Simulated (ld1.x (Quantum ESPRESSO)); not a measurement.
## Pt: RRKJ pseudisation with PBE, scalar-relativistic reference atom.

- Element: platinum (Pt)
- Generator: ld1.x (Quantum ESPRESSO) 7.5
- Type: norm-conserving RRKJ (Kleinman–Bylander form)
- Functional: PBE
- Relativity: scalar-relativistic
- Frozen core: [Kr] 4d10 4f14
- Valence charge: 18
- Reference configuration: 5s2 5p6 5d9 6s1 6p0
- Partial waves: 5p (bound): rc 1.85 bohr; 5d (bound): rc 1.45 bohr; 5f channel at 0.35 Ry: rc 1.80 bohr; 5s (bound): rc 1.70 bohr
- Local potential: the s channel
- Core correction: a·sin(br)/r model core inside 1.05 bohr
- rho0: 0.02

Occupied shells without a wave of their own: 6s. They enter only through the test configuration that unscreens the potential, and ld1.x also counts them in the model core charge.

All-electron outer shells of the reference configuration (PBE, scalar-relativistic, ld1.x):

```csv
shell,level (eV),outermost node (bohr),outermost maximum (bohr)
4d,-306.83,0.20,0.42
5s,-101.82,0.49,0.87
4f,-70.08,–,0.38
5p,-56.02,0.53,0.98
5d,-6.14,0.57,1.26
6s,-5.66,1.14,2.38
6p,-0.84,1.36,3.69
```

(1) Does the generator finish with these settings?

Answers

(1) No. ld1.x (Quantum ESPRESSO) 7.5 stopped with "run_pseudo: Errors in PS-KS equation": the pseudo-atom solver did not find the valence states with the expected number of nodes, which is the usual sign of a ghost state. Before that it printed "Warning: n=2, l=0 expected 1 nodes, found 2".

Cost: the calculation behind this lasted 0.67 s of wall time on one thread (processor not recorded).
